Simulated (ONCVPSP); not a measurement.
**Cutoff test, La (Z = 57), ONCV**

ONCVPSP 4.0.1 input, shortened (lines: element, Z, core and valence counts, functional; n l f; lmax; l rc ep ncon nbas qcut; lloc lpopt rc5 dvloc0; l nproj debl; icmod fcfact rcfact), PBE, scalar-relativistic:

```
  La 57.00    8    5        4      upf
    1    0    2.00
    2    0    2.00
    2    1    6.00
    3    0    2.00
    3    1    6.00
    3    2   10.00
    4    0    2.00
    4    1    6.00
    4    2   10.00
    5    0    2.00
    5    1    6.00
    5    2    1.00
    6    0    2.00
    3
    0    2.30    0.00    3    6    5.70
    1    2.70    0.00    4    9    6.30
    2    1.25    0.00    4    8   10.30
    3    2.15    0.33    4    7    5.40
    4    5    1.10    3.00
    0    2    2.80
    1    2    3.70
    2    2    1.50
    3    2    2.50
    3    3.00    1.25
```

In the f channel the program set the typed energies aside and used -0.160, 2.340 Ha.

Question: For each optimised wave give the share of its norm inside rc, the residual kinetic energy above qcut (Ha) and the cutoffs (Ha) for errors of 10, 1, 0.1 and 0.01 mHa per electron.

Answer:

```json
{"wave": "5s", "norm inside rc": "0.917", "residual KE": "1.5e-06", "10 mHa": "8.3", "1 mHa": "10.8", "0.1 mHa": "12.9", "0.01 mHa": "14.6"}
{"wave": "6s", "norm inside rc": "0.053", "residual KE": "3.3e-07", "10 mHa": "6.2", "1 mHa": "9.5", "0.1 mHa": "12.0", "0.01 mHa": "13.8"}
{"wave": "5p", "norm inside rc": "0.915", "residual KE": "2.8e-09", "10 mHa": "3.8", "1 mHa": "9.0", "0.1 mHa": "12.1", "0.01 mHa": "14.3"}
{"wave": "p projector 2", "norm inside rc": "0.179", "residual KE": "4.6e-07", "10 mHa": "9.3", "1 mHa": "14.0", "0.1 mHa": "16.3", "0.01 mHa": "18.2"}
{"wave": "4d", "norm inside rc": "0.936", "residual KE": "5.0e-04", "10 mHa": "43.6", "1 mHa": "50.9", "0.1 mHa": "127.5", "0.01 mHa": "161.0"}
{"wave": "5d", "norm inside rc": "0.038", "residual KE": "1.7e-04", "10 mHa": "37.3", "1 mHa": "47.0", "0.1 mHa": "55.8", "0.01 mHa": "120.8"}
{"wave": "f projector 1", "norm inside rc": "0.915", "residual KE": "7.7e-02", "10 mHa": "37.2", "1 mHa": "45.0", "0.1 mHa": "61.5", "0.01 mHa": "97.3"}
{"wave": "f projector 2", "norm inside rc": "0.318", "residual KE": "5.5e-01", "10 mHa": "52.7", "1 mHa": "60.1", "0.1 mHa": "76.8", "0.01 mHa": "not reached"}
```

The occupied waves need 51 Ha and 128 Ha for 1 and 0.1 mHa. Note: ghosts flagged at negative energy: s at -126.9 eV; GHOST(+) flagged for p at 90.0 eV. A true bound ghost makes a file unfit for plane-wave use.

Run time: the ONCVPSP run behind this took 4.1 s of wall time on one thread (processor not recorded).
